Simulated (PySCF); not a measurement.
Compound: 2-ethylthiophene, C6H8S.
Bonds: C1–C2, C2–C3, C3–C4 (aromatic), C4–C5 (aromatic), C5–C6 (aromatic), C6–S7 (aromatic), C3–S7 (aromatic). Hydrogens: H8, H9, H10 on C1; H11, H12 on C2; H13 on C4; H14 on C5; H15 on C6.

Method used: PBE0-D3(BJ)/def2-SVP geometry optimisation, gas phase in PySCF 2.14.0.

(1) What internal coordinates does the optimisation give?

Results:

(1) 
| bond | length (bohr) | order |
| --- | --- | --- |
| C1–C2 | 2.884 | single |
| C2–C3 | 2.827 | single |
| C3–C4 | 2.594 | aromatic |
| C4–C5 | 2.692 | aromatic |
| C5–C6 | 2.586 | aromatic |
| C6–S7 | 3.248 | aromatic |
| C3–S7 | 3.273 | aromatic |
| C1–H8, C1–H9, C1–H10 | 2.080 | single |
| C2–H11, C2–H12 | 2.084 | single |
| C4–H13 | 2.063 | single |
| C5–H14 | 2.062 | single |
| C6–H15 | 2.058 | single |

Bonds in one row agree within 0.02 bohr and their mean is given. Orders are formal, as drawn. A selection of angles:
| angle | degrees |
| --- | --- |
| C2–C1–H8 | 111.1 |
| H8–C1–H9 | 107.9 |
| C1–C2–C3 | 113.8 |
| C1–C2–H11 | 109.5 |
| C3–C2–H11 | 109.7 |
| C3–C2–H12 | 107.5 |
| H11–C2–H12 | 106.0 |
| C2–C3–C4 | 128.6 |
| C2–C3–S7 | 121.1 |
| C4–C3–S7 | 110.3 |
| C3–C4–C5 | 113.4 |
| C3–C4–H13 | 122.5 |
| C5–C4–H13 | 124.1 |
| C4–C5–C6 | 112.4 |
| C4–C5–H14 | 124.2 |
| C6–C5–H14 | 123.4 |
| C5–C6–S7 | 111.4 |
| C5–C6–H15 | 128.3 |
| S7–C6–H15 | 120.3 |
| C3–S7–C6 | 92.4 |

Torsions: C1–C2–C3–C4 108° (anticlinal). The mirror-image conformer, all signs reversed, is as good.

Of the pairs four or more bonds apart, S7···H9 is among the closest relative to their van der Waals radii: 3.11 Å, 104 % of the sum of Bondi's values. The C–C distances run from 1.368 Å (C5–C6, aromatic) to 1.526 Å (C1–C2, drawn single), a spread of 0.158 Å. The 5-membered ring C3–C4–C5–C6–S7 has internal angles of 92.4° to 113.4° (sum 540°, against 540° for a flat polygon); it is planar, 0.00 Å rms from its mean plane, widest ring torsion 0°.

Point group: C1 (no symmetry element, even within 0.4 Å). Whether it is a minimum is left open (no frequencies). The numbers are those of one conformer.

Time and hardware: the PBE0-D3(BJ)/def2-SVP geometry optimisation behind this (15 atoms in its input) took 52 s on one thread of Intel Xeon Platinum 8488C, with a peak memory of 0.71 GiB. The host was shared, so the time is rough.
